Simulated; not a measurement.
A set of 12 reactions (hydrolysis), with CCSD(T)/CBS values in kJ/mol:

```
                                                                  reaction      ΔE
       `C[O][Mo](=[O])(=[S])[Cl]` + H₂O → `C[O][Mo](=[O])([OH])=[S]` + HCl    46.8
                                     `CCC[AsH2]` + H₂O → `O[AsH2]` + `CCC`    10.8
                           `N=C[Si](N)(O)F` + H₂O → `N[Si](O)(O)F` + `C=N`  -113.9
               `O[CH2][Ga]([OH])[OH]` + H₂O → `[OH][Ga]([OH])[OH]` + CH₃OH   -71.4
`[CH3][Mo](=[NH])(=[NH])[NH2]` + H₂O → `[CH3][Mo](=[NH])(=[NH])[OH]` + NH₃   -21.2
              `[CH3][SnH2][NH][SiH3]` + H₂O → `[OH][SnH2][NH][SiH3]` + CH₄   -43.9
                                     `CCC[AsH2]` + H₂O → `OCC[AsH2]` + CH₄    43.3
     `C[O][Nb](=[O])([OH])[OH]` + H₂O → `[O]=[Nb]([OH])([OH])[OH]` + CH₃OH     5.5
                                           `C#COCC` + H₂O → `C#CO` + `CCO`    22.5
`[CH3][Mo](=[NH])(=[NH])[NH2]` + H₂O → `[NH]=[Mo](=[NH])([NH2])[OH]` + CH₄   -88.0
                   `N=C[SiH2][GeH2][F]` + H₂O → `N=C[SiH2]O` + `[F][GeH3]`   -83.7
          `C[N](C)[Y]([OH])[N](C)C` + H₂O → `C[N](C)[Y]([OH])[OH]` + `CNC`   -79.9
```

Computed with an electronic-structure code on PBE0-D4/def2-TZVP structures; ΔE is electronic, products minus reactants. CBS: MP2 limit from def2 TZ/QZ plus the TZ coupled-cluster correction, frozen cores. This one scheme is used for every species. Functionals use def2-TZVPP. Elements past krypton have def2 core potentials. For As, Ga, Ge, Mo, Nb, Sn, Y outer-core shells are correlated without core-valence functions, which leaves a few kJ/mol of doubt a bond. Scalar relativity is left out up to krypton. Each species was taken in one conformer, which may not be the lowest.

Q: Give the mean, mean absolute and largest difference (level minus CCSD(T)/CBS, kJ/mol) for: PBE-D4, PBE0-D4, ωB97X-V, ωB97M-V, B2PLYP, r2SCAN, HF/def2-TZVPP, MP2/def2-TZVPP, CCSD(T)/def2-TZVPP, HF/def2-QZVPP, MP2/def2-QZVPP, SCS-MP2/def2-QZVPP, HF/CBS(def2), CCSD/CBS(def2). (Best estimate.)

A: the program gave:
```json
{"level": "PBE-D4", "mean": "-1.5", "mean absolute": "8.4", "largest": "18.5"}
{"level": "PBE0-D4", "mean": "-1.7", "mean absolute": "4.9", "largest": "10.4"}
{"level": "ωB97X-V", "mean": "-8.6", "mean absolute": "8.6", "largest": "-15.5"}
{"level": "ωB97M-V", "mean": "-6.5", "mean absolute": "6.5", "largest": "-11.8"}
{"level": "B2PLYP", "mean": "-8.5", "mean absolute": "8.5", "largest": "-15.7"}
{"level": "r2SCAN", "mean": "-8.6", "mean absolute": "8.6", "largest": "-20.8"}
{"level": "HF/def2-TZVPP", "mean": "-18.3", "mean absolute": "18.3", "largest": "-31.7"}
{"level": "MP2/def2-TZVPP", "mean": "0.3", "mean absolute": "4.2", "largest": "15.2"}
{"level": "CCSD(T)/def2-TZVPP", "mean": "-2.6", "mean absolute": "3.0", "largest": "-7.8"}
{"level": "HF/def2-QZVPP", "mean": "-18.4", "mean absolute": "18.4", "largest": "-33.6"}
{"level": "MP2/def2-QZVPP", "mean": "1.7", "mean absolute": "4.3", "largest": "19.1"}
{"level": "SCS-MP2/def2-QZVPP", "mean": "-3.1", "mean absolute": "5.1", "largest": "-12.8"}
{"level": "HF/CBS(def2)", "mean": "-18.4", "mean absolute": "18.4", "largest": "-33.8"}
{"level": "CCSD/CBS(def2)", "mean": "-2.0", "mean absolute": "2.2", "largest": "-4.4"}
```

The largest T1 diagnostic in the set is 0.024, for `C[O][Mo](=[O])([OH])=[S]` (customary mark 0.02).

CCSD(T)/CBS is a level of theory with its own doubt, and the functionals carry their triple-zeta basis error, so these figures describe this set and don't rank the functionals.

Wall-clock times of runs on species here (2 to 21 atoms): PBE-D4/def2-TZVPP single point (32 runs), 0.25 to 6.5 s each on 2 to 4 threads, plus one NVIDIA H100 GPU for 2 of the runs; wB97X-V/def2-TZVPP single point (32 runs), 0.5 to 12 s each on 2 to 4 threads, plus one NVIDIA H100 GPU for 2 of the runs; wB97M-V/def2-TZVPP single point (32 runs), 0.55 to 18 s each on 2 to 4 threads, plus one NVIDIA H100 GPU for 2 of the runs; CCSD(T)/def2-QZVPP single point (8 runs), 0.95 to 87 s each on 2 to 4 threads, plus one NVIDIA H100 GPU for one of the runs; MP2/def2-QZVPP single point (24 runs), 4.7 to 38 s each on 2 to 4 threads, plus one NVIDIA H100 GPU for 2 of the runs; PBE0-D4/def2-TZVP vibrational analysis (30 runs), 0.8 s to 3.6 min each on 2 to 4 threads, plus one NVIDIA H100 GPU for one of the runs. They ran on various AMD EPYC, Arm Neoverse and Intel Xeon processors (where recorded). Some hosts and some GPUs were shared, so the times are rough. The program was a development build.
